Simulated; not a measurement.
The numbers below are computed, except where a source is named.
Question: All-electron atom: a nucleus of charge 101.3 with 101 electrons in [Rn] 5f14 7s1. Level of theory: Dirac Kohn-Sham, BLYP, spin-unpolarised, spherical densities, finite nucleus; Fermi nuclear charge, rms radius 5.9 fm (estimated from 0.836 A^(1/3) + 0.57 fm) (a radial shooting solver on a logarithmic mesh with Libxc functionals). Some entries of the table are withheld. Estimate them.

orbital,occ.,eigenvalue (eV),r(max) (bohr)
1s1/2,2,-146875.3,0.006736
2s1/2,2,-28488.46,0.04162
2p1/2,2,-27612.74,0.02872
2p3/2,4,-21356.38,0.03895
3s1/2,2,-7399.901,0.1183
3p1/2,2,-6987.848,0.1086
3p3/2,4,-5510.448,0.1287
3d3/2,4,-4861.656,0.09816
3d5/2,6,-4580.705,0.1033
4s1/2,2,(1),0.2621
4p1/2,2,-1788.063,0.2570
4p3/2,4,-1384.689,0.2947
4d3/2,4,-1079.359,0.2812
4d5/2,6,-1008.300,0.2915
4f5/2,6,-605.8557,0.2426
4f7/2,8,-585.9634,0.2470
5s1/2,2,-454.1519,0.5316
5p1/2,2,-373.2905,(2)
5p3/2,4,-267.5922,(3)
5d3/2,4,(4),0.6503
5d5/2,6,(5),0.6736
6s1/2,2,-60.3657,1.117
6p1/2,2,-36.5245,1.210
6p3/2,4,-21.2458,1.446
7s1/2,1,-4.8983,3.200
5f5/2,6,-4.8170,0.7934
5f7/2,8,-2.7004,0.8115

Answer: 
(1) 4s1/2 eigenvalue (eV): -1981.592
(2) 5p1/2 r(max) (bohr): 0.5413
(3) 5p3/2 r(max) (bohr): 0.6161
(4) 5d3/2 eigenvalue (eV): -149.3394
(5) 5d5/2 eigenvalue (eV): -133.8110

Cost: the calculation behind this took 0.19 s on one thread (processor not recorded).
